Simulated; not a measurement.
Two structures, one formula

The two ends of one reaction step of C$_{2}$H$_{10}$OSi, closed shell (PBE0-D4/def2-TZVP).

A:

```
14
angstrom
Si -0.5435 0.4800 0.4744
H 3.0986 -0.9649 -0.6733
C -0.7098 -1.3255 0.8776
C -0.6780 0.7963 -1.3595
H -1.6098 1.2673 1.1659
H 2.6989 -0.5294 -0.2150
O 0.9410 0.9343 1.0556
H -1.6776 -1.7105 0.5460
H -0.6275 -1.4925 1.9538
H 0.0744 -1.9045 0.3832
H -1.6579 0.4860 -1.7334
H -0.5575 1.8576 -1.5926
H 0.0871 0.2403 -1.9079
H 1.1615 1.8655 1.0253
```

B:

```json
{"atom": "Si1", "x (Å)": "-0.0472", "y (Å)": "0.2353", "z (Å)": "-0.3545"}
{"atom": "H2", "x (Å)": "1.4249", "y (Å)": "0.2857", "z (Å)": "-0.6102"}
{"atom": "C3", "x (Å)": "-0.4615", "y (Å)": "-1.2742", "z (Å)": "0.6615"}
{"atom": "C4", "x (Å)": "-0.9523", "y (Å)": "0.2666", "z (Å)": "-1.9907"}
{"atom": "H5", "x (Å)": "-0.3855", "y (Å)": "1.4721", "z (Å)": "0.4140"}
{"atom": "H6", "x (Å)": "2.3687", "y (Å)": "0.7064", "z (Å)": "1.5912"}
{"atom": "O7", "x (Å)": "1.8915", "y (Å)": "0.7899", "z (Å)": "2.4210"}
{"atom": "H8", "x (Å)": "-1.5307", "y (Å)": "-1.3132", "z (Å)": "0.8842"}
{"atom": "H9", "x (Å)": "0.0874", "y (Å)": "-1.2522", "z (Å)": "1.6053"}
{"atom": "H10", "x (Å)": "-0.1943", "y (Å)": "-2.1895", "z (Å)": "0.1274"}
{"atom": "H11", "x (Å)": "-2.0341", "y (Å)": "0.2659", "z (Å)": "-1.8357"}
{"atom": "H12", "x (Å)": "-0.6944", "y (Å)": "1.1577", "z (Å)": "-2.5674"}
{"atom": "H13", "x (Å)": "-0.6977", "y (Å)": "-0.6101", "z (Å)": "-2.5916"}
{"atom": "H14", "x (Å)": "1.2252", "y (Å)": "1.4595", "z (Å)": "2.2458"}
```

Basis: def2-TZVPP; cores frozen in the correlated methods. B3LYP uses VWN-RPA correlation.

(1) Which structure is lower at CCSD(T), and by how much? (To be estimated.)

T1 diagnostic: at most 0.010.

Answers

(1) Computed: A, by 0.715 eV (electronic energy, against the other). By their contacts, A is a complex of C₂H₈OSi (C[SiH](C)O) + H₂ and B is a complex of C₂H₈Si (C[SiH2]C) + H₂O.

All methods give the same order:

| method | E(B) − E(A) (eV) |
| --- | --- |
| SPW92 | 0.648 |
| PBE-D4 | 0.658 |
| BLYP-D4 | 0.751 |
| r2SCAN-D4 | 0.761 |
| B97M-V | 0.725 |
| PBE0-D4 | 0.664 |
| B3LYP-D4 | 0.746 |
| r2SCAN0-D4 | 0.744 |
| BHLYP-D4 | 0.758 |
| CAM-B3LYP-D4 | 0.755 |
| wB97X-V | 0.721 |
| wB97M-V | 0.735 |
| B2PLYP | 0.746 |
| PBE-QIDH | 0.710 |
| RPA on PBE | 0.699 |
| HF | 0.735 |
| MP2 | 0.779 |
| CCSD | 0.706 |
| CCSD(T) | 0.715 |

For scale, one of the runs: CCSD(T)/def2-TZVPP, 275 basis functions, launched by `dft run in.yaml --threads 8 --pin off --events-out ev --progress --plain --max-ram 19148MiB`. The run took 110 s on 8 CPU threads of an Intel Xeon (shared host), with 7.5 GiB of host memory at its peak.
